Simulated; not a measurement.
Polarisabilities and homonuclear dispersion coefficients (atomic units). Level of theory: scalar-relativistic Kohn-Sham, LB94 model potential, spin-polarised, spherical densities, finite nucleus; open shells are filled with parallel spins first (spin-orbit coupling, left out, can overturn this in heavy ions); Fermi nuclear charge, rms radius of each element as measured or else 0.836 A^(1/3) + 0.57 fm (a radial shooting solver on a logarithmic mesh with Libxc functionals). Response by self-consistent Sternheimer equations with the Hartree and adiabatic LDA kernel, the relativistic mass of each level held fixed and spin-orbit coupling left out. For heavy and open-shell atoms this level of theory can miss by tens of per cent. "Uncoupled" leaves out the induced potential. Quadrupole and octupole values are given only where no p, d or f shell is open.

species     configuration  alpha1 (bohr^3)  alpha1, uncoupled  alpha2 (bohr^5)  alpha3 (bohr^7)     C6      C8  recommended alpha1
Ra               [Rn] 7s2            168.4              284.9             5078           108500   2903  373700           246 +/- 4
Np+      [Rn] 5f4 6d1 7s1            54.45              87.81                -                -      -       -                   -
Sc3+                 [Ar]            2.204              3.496            3.732            13.28  5.894   58.66                   -
V            [Ar] 3d3 4s2            69.60              126.5                -                -  664.8       -           87 +/- 10
Ta2+        [Xe] 4f14 5d3            12.83              18.34                -                -  73.02       -                   -
Am           [Rn] 5f7 7s2            102.9              193.9                -                -      -       -          131 +/- 25
Pt+         [Xe] 4f14 5d9            14.05              24.24                -                -  104.2       -                   -

Recommended values: Schwerdtfeger and Nagle, table of static dipole polarisabilities (2023 update), measured or computed.

Timing: 7 timed runs behind this took 0.4 to 2 s of wall time each (median 1.5 s), on one thread (processor not recorded).
